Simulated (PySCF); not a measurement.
Isomers of C6H10O3, mass 130.063 u with the commonest isotopes. Computed with PBE0/pcSseg-1 in PySCF (dipole) on a GFN2-xTB geometry, gas phase. One conformer each, none proved a minimum here; rigid rotors.

Task: Order these by rotational constant A, smallest first.
A. `[CH2:1]=[C:2]([CH2:3][O:4][CH3:5])[O:6][C:7]([CH3:8])=[O:9]` with C1–C2–C3–O4 -138°, C2–C3–O4–C5 -166°, C1–C2–O6–C7 -143°, C2–O6–C7–C8 -168°
B. `[CH2:1]=[CH:2][CH2:3][O:4][C:5](=[O:6])[C@H:7]([CH3:8])[OH:9]` with C1–C2–C3–O4 122°, C2–C3–O4–C5 85°, C3–O4–C5–O6 1°, O4–C5–C7–C8 -74°, C5–C7–O9–H 24°
C. `[CH3:1][C@H:2]([OH:3])[C:4](=[O:5])[O:6][CH:7]1[CH2:8][CH2:9]1` with C1–C2–O3–H -94°, C1–C2–C4–O5 103°, C2–C4–O6–C7 177°, C4–O6–C7–C8 130°
D. `[CH3:1][CH:2]([CH3:3])[O:4][C@H:5]1[O:6][CH2:7][C:8]1=[O:9]` with C1–C2–O4–C5 -74°, C2–O4–C5–O6 83°

Result: A (1875 MHz), D (3227 MHz), C (3822 MHz), B (3916 MHz).

Task: Order these by out-of-plane moment Σ m c² = (Ia + Ib − Ic)/2, largest first.
A. `[CH2:1]=[C:2]([CH2:3][O:4][CH3:5])[O:6][C:7]([CH3:8])=[O:9]` with C1–C2–C3–O4 -138°, C2–C3–O4–C5 -166°, C1–C2–O6–C7 -143°, C2–O6–C7–C8 -168°
B. `[CH3:1][C@H:2]([OH:3])[C:4](=[O:5])[O:6][CH:7]1[CH2:8][CH2:9]1` with C1–C2–O3–H -94°, C1–C2–C4–O5 103°, C2–C4–O6–C7 177°, C4–O6–C7–C8 130°
C. `[CH3:1][CH:2]([CH3:3])[O:4][C@H:5]1[O:6][CH2:7][C:8]1=[O:9]` with C1–C2–O4–C5 -74°, C2–O4–C5–O6 83°
D. `[CH2:1]=[CH:2][CH2:3][O:4][C:5](=[O:6])[C@H:7]([CH3:8])[OH:9]` with C1–C2–C3–O4 122°, C2–C3–O4–C5 85°, C3–O4–C5–O6 1°, O4–C5–C7–C8 -74°, C5–C7–O9–H 24°

Result: A (45.90 u·Å²), D (40.87 u·Å²), B (35.95 u·Å²), C (17.65 u·Å²).

Task: Order these by radius of gyration √(Σ m r²/M), largest first.
A. `[CH2:1]=[CH:2][CH2:3][O:4][C:5](=[O:6])[C@H:7]([CH3:8])[OH:9]` with C1–C2–C3–O4 122°, C2–C3–O4–C5 85°, C3–O4–C5–O6 1°, O4–C5–C7–C8 -74°, C5–C7–O9–H 24° (allyl 2-hydroxypropanoate)
B. `[CH3:1][CH:2]([CH3:3])[O:4][C@H:5]1[O:6][CH2:7][C:8]1=[O:9]` with C1–C2–O4–C5 -74°, C2–O4–C5–O6 83°
C. `[CH2:1]=[C:2]([CH2:3][O:4][CH3:5])[O:6][C:7]([CH3:8])=[O:9]` with C1–C2–C3–O4 -138°, C2–C3–O4–C5 -166°, C1–C2–O6–C7 -143°, C2–O6–C7–C8 -168°
D. `[CH3:1][C@H:2]([OH:3])[C:4](=[O:5])[O:6][CH:7]1[CH2:8][CH2:9]1` with C1–C2–O3–H -94°, C1–C2–C4–O5 103°, C2–C4–O6–C7 177°, C4–O6–C7–C8 130°

Result: A (2.363 Å), D (2.288 Å), B (2.204 Å), C (2.077 Å).

```json
{"SMILES": "C=CCOC(=O)[C@H](C)O", "point group": "C1", "Ia (u·Å²)": "129.05", "Ib (u·Å²)": "638.24", "Ic (u·Å²)": "685.55", "κ": "-0.97", "μa (D)": "2.13", "μb (D)": "1.92", "μc (D)": "0.30"}
{"SMILES": "CC(C)O[C@H]1OCC1=O", "point group": "C1", "Ia (u·Å²)": "156.60", "Ib (u·Å²)": "492.84", "Ic (u·Å²)": "614.13", "κ": "-0.83", "μa (D)": "1.14", "μb (D)": "1.45", "μc (D)": "0.72"}
{"SMILES": "C=C(COC)OC(C)=O", "point group": "C1", "Ia (u·Å²)": "269.60", "Ib (u·Å²)": "337.37", "Ic (u·Å²)": "515.18", "κ": "0.16", "μa (D)": "0.62", "μb (D)": "0.17", "μc (D)": "0.62"}
{"SMILES": "C[C@H](O)C(=O)OC1CC1", "point group": "C1", "Ia (u·Å²)": "132.21", "Ib (u·Å²)": "584.58", "Ic (u·Å²)": "644.89", "κ": "-0.95", "μa (D)": "2.65", "μb (D)": "1.56", "μc (D)": "0.20"}
```

Timing: 4 timed runs behind this (PBE0/pcSseg-1 NMR shielding; inputs of 19 atoms) needed 38 s to 1.9 min of wall time each, on one thread (processor not recorded).
